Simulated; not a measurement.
Q: The polonium ion Po+, [Hg] 6p3. All-electron calculation, non-relativistic Kohn-Sham, LDA (Slater exchange, Perdew-Wang correlation), spin-polarised, spherical densities, point nucleus. Program: a radial shooting solver on a logarithmic mesh with Libxc functionals. Every spin shell is full or empty, so the densities are truly spherical. Functionals are evaluated on that one density, not self-consistently. Rank these orbital-free kinetic functionals by their error against the exact value of the orbitals, and give that value: Thomas-Fermi, TF + vW, TF + vW/9, TF + vW/5, LC94, APBEK, revAPBEK, Perdew 92, Thakkar, Pearson, LKT, PG1, DePristo-Kress, Ernzerhof.

A: Exact: 20664.5 hartree. From best to worst, with 100 (|E| - |E exact|)/|E exact| (equal figures are ties): LC94 +0.03, APBEK +0.05, revAPBEK +0.19, DePristo-Kress -0.19, Ernzerhof -0.46, Perdew 92 -0.66, TF + vW/9 -0.67, Thakkar -0.79, Pearson -0.82, TF + vW/5 +2.43, Thomas-Fermi -4.53, PG1 +12.16, LKT +15.61, TF + vW +30.26.

Cost: the calculation behind this needed 0.42 s (wall time) on one thread (processor not recorded).
